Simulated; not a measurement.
Reaction (cleavage of the Si–B bond): `B[SiH2][SiH2]O` + `C=N` → `C=N[SiH2][SiH2]O` + BH₃

Isolated molecules relaxed with PBE0-D4/def2-TZVP; ΔE leaves out vibrations. CCSD(T)/CBS is the MP2 limit (def2-TZVPP, def2-QZVPP) plus CCSD(T) − MP2 in def2-TZVPP, frozen cores. This one scheme is used for every species. One conformer a species, not always the lowest.

```csv
species,CCSD(T)/CBS(def2) energy (Eh)
`B[SiH2][SiH2]O`,-682.33401
`C=N`,-94.52360
`C=N[SiH2][SiH2]O`,-750.32146
BH₃,-26.55200
```

(1) Work out ΔE.

Largest T1 diagnostic among the species: 0.014.

## Answers

(1) ΔE = (-750.32146) + (-26.55200) − (-682.33401) − (-94.52360) = -0.01585 Eh = -0.43 eV.

From PBE to PBE0 (25 % exact exchange), in def2-TZVPP and without D4, ΔE moves by −0.07 eV. The D4 term adds −0.06 eV with B3LYP and −0.03 eV with PBE0; it sums over pairs of atoms, weighted by their polarisabilities, and B3LYP, whose exchange is more repulsive, gets the larger term. Leaving LDA and LC-ωPBE aside and taking each functional with its dispersion term where it has one, the values, not all of them listed here, spread over 0.27 eV, from BHLYP-D4 to PBE-D4. LDA lies −0.06 eV from PBE without D4.

B3LYP here is the variant with VWN-RPA as its local correlation; programs differ in this.

Wall-clock times of runs on species here (4 to 12 atoms): PBE-D4/def2-TZVPP single point (4 runs), 0.65 to 4.1 s each; CCSD(T)/def2-TZVPP single point (4 runs), 0.85 s to 10 min each. They ran on 2 to 4 threads of Arm Neoverse V1 (where recorded). Some hosts were shared with other jobs. The program was a development build.
